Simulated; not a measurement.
Question: Species: Bk. Configuration: [Rn] 5f9 7s2 (the NIST ground configuration). Calculated with a radial shooting solver on a logarithmic mesh with Libxc functionals: Dirac Kohn-Sham, PBEsol, spin-unpolarised, spherical densities, finite nucleus; open shells are shared between the two j in proportion to 2j + 1; Fermi nuclear charge, rms radius 5.82 fm (estimated from 0.836 A^(1/3) + 0.57 fm). Some entries of the table are withheld. Estimate them.

orbital,occ.,eigenvalue (Ry),<r^2> (bohr^2)
1s1/2,2,-9676.671,0.0002250
2s1/2,2,-1844.582,0.003283
2p1/2,2,-1784.519,0.002230
2p3/2,4,-1417.502,0.003388
3s1/2,2,-473.3889,0.02128
3p1/2,2,-445.4103,0.01898
3p3/2,4,-359.6802,0.02503
3d3/2,4,-315.2258,0.01865
3d5/2,6,-298.3724,0.02025
4s1/2,2,-124.1779,0.09758
4p1/2,2,(1),0.09655
4p3/2,4,(2),0.1229
4d3/2,4,-67.72311,0.1205
4d5/2,6,-63.58246,0.1286
4f5/2,6,-36.46989,0.1186
4f7/2,8,-35.34320,0.1224
5s1/2,2,-28.13229,0.4053
5p1/2,2,-22.88748,0.4344
5p3/2,4,-17.10177,0.5537
5d3/2,4,-9.39429,0.6809
5d5/2,6,-8.53325,0.7311
6s1/2,2,-3.97294,1.987
6p1/2,2,-2.43716,2.508
6p3/2,4,-1.54612,3.544
5f5/2,3.85714,-0.31905,(3)
7s1/2,2,-0.29243,17.88
5f7/2,5.14286,-0.21216,(4)

Answer: 
(1) 4p1/2 eigenvalue (Ry): -111.2508
(2) 4p3/2 eigenvalue (Ry): -88.29999
(3) 5f5/2 <r^2> (bohr^2): 1.906
(4) 5f7/2 <r^2> (bohr^2): 2.129

Run time: the calculation behind this took 0.24 s of wall time on one thread (processor not recorded).
